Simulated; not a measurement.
Reactions of `BSB(O)Cl`.

Gas-phase electronic energies from the program, PBE0-D4/def2-TZVP geometries. CCSD(T)/CBS is the MP2 limit (def2-TZVPP, def2-QZVPP) plus CCSD(T) − MP2 in def2-TZVPP, frozen cores. This one scheme is used for every species. Functionals use def2-TZVPP. B3LYP here is the variant with VWN-RPA as its local correlation; programs differ in this. For Ge outer-core shells are correlated without core-valence functions, which leaves a few kJ/mol of doubt a bond. Scalar relativity is left out up to krypton. One conformer a species, not always the lowest.

| reaction | r2SCAN-D4 (kJ/mol) | B3LYP-D4 (kJ/mol) | CCSD(T)/CBS(def2) (kJ/mol) |
| --- | --- | --- | --- |
| `BSB(O)Cl` + `OC(O)CF` → `OB(Cl)CF` + `BSC(O)O` | 74 | 74 | 83 |
| `BSB(O)Cl` + `CC(C)=O` → `BCC(C)=O` + `OB(S)Cl` | 70 | 69 | 70 |
| `BSB(O)Cl` + `C=C[SiH3]` → `C=C[SiH2]B(O)Cl` + `BS` | 61 | 58 | 60 |
| `BSB(O)Cl` + `CB(N)[SiH3]` → `BCB(N)[SiH3]` + `OB(S)Cl` | 59 | 60 | 59 |
| `BSB(O)Cl` + `C=C=N` → `BN=C=C` + `OB(S)Cl` | -57 | -61 | -48 |
| `BSB(O)Cl` + `N=C(N)[SiH3]` → `NB(O)Cl` + `BSC(=N)[SiH3]` | -58 | -61 | -64 |
| `BSB(O)Cl` + `[AlH2][CH2]Cl` → `OB(Cl)CCl` + `B[S][AlH2]` | -88 | -86 | -89 |
| `BSB(O)Cl` + `[OH][GeH3]` → `OB(O)Cl` + `B[S][GeH3]` | -110 | -110 | -107 |
| `BSB(O)Cl` + `CB[SiH2]C` → `C[SiH2]B(O)Cl` + `BSBC` | -33 | -34 | -36 |
| `BSB(O)Cl` + `C[Si](O)(O)O` → `BO[Si](C)(O)O` + `OB(S)Cl` | -59 | -67 | -60 |

Largest T1 diagnostic: 0.017, for `BN=C=C`.

Wall-clock times of runs on species here (5 to 14 atoms): PBE0-D4/def2-TZVPP single point (28 runs), 0.4 to 10 s each on 2 to 4 threads, plus one NVIDIA H100 GPU for one of the runs; CCSD(T)/def2-TZVPP single point (28 runs), 1.5 s to 12 min each on 2 to 4 threads, plus one NVIDIA H100 GPU for one of the runs. They ran on various AMD EPYC, Arm Neoverse and Intel Xeon processors (where recorded). Some hosts and some GPUs were shared, and the program was a development build.
